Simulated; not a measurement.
Species: U XIX. Configuration: [Xe] 4f14 5d6. All-electron calculation, Dirac Kohn-Sham, exchange-only PBE, spin-unpolarised, spherical densities, finite nucleus; open shells fill j = l - 1/2 first; Fermi nuclear charge, rms radius 5.8571 fm. Program: a radial shooting solver on a logarithmic mesh with Libxc functionals.

Unscreened Slater integrals over Kohn-Sham orbitals (eV). Large and small components are both included. Empty in this configuration: 6s1/2.

| integral | value |
|---|---|
| F0(5d5/2,5d5/2) | 29.973 |
| F2(5d5/2,5d5/2) | 16.010 |
| F4(5d5/2,5d5/2) | 11.034 |
| F0(5d5/2,5d3/2) | 30.325 |
| F2(5d5/2,5d3/2) | 16.176 |
| G2(5d5/2,5d3/2) | 16.126 |
| G4(5d5/2,5d3/2) | 11.115 |
| F0(5d5/2,5p3/2) | 31.360 |
| F2(5d5/2,5p3/2) | 16.668 |
| G1(5d5/2,5p3/2) | 21.013 |
| G3(5d5/2,5p3/2) | 13.378 |
| F0(5d5/2,5p1/2) | 32.528 |
| G3(5d5/2,5p1/2) | 12.468 |
| F0(5d5/2,6s1/2) | 23.365 |
| G2(5d5/2,6s1/2) | 4.1766 |
| F0(5d3/2,5d3/2) | 30.696 |
| F2(5d3/2,5d3/2) | 16.379 |
| F0(5d3/2,5p3/2) | 31.783 |
| F2(5d3/2,5p3/2) | 16.967 |
| G1(5d3/2,5p3/2) | 21.519 |
| G3(5d3/2,5p3/2) | 13.714 |
| F0(5d3/2,5p1/2) | 33.026 |
| G1(5d3/2,5p1/2) | 20.639 |
| F0(5d3/2,6s1/2) | 23.503 |
| G2(5d3/2,6s1/2) | 3.8573 |
| F0(5p3/2,5p3/2) | 33.035 |
| F2(5p3/2,5p3/2) | 17.870 |
| F0(5p3/2,5p1/2) | 34.486 |
| G2(5p3/2,5p1/2) | 17.662 |
| F0(5p3/2,6s1/2) | 23.905 |
| G1(5p3/2,6s1/2) | 2.7028 |
| F0(5p1/2,5p1/2) | 36.274 |
| F0(5p1/2,6s1/2) | 24.378 |
| G1(5p1/2,6s1/2) | 2.2788 |
| F0(6s1/2,6s1/2) | 20.456 |

The calculation behind this needed 0.17 s of wall time on one thread (processor not recorded).
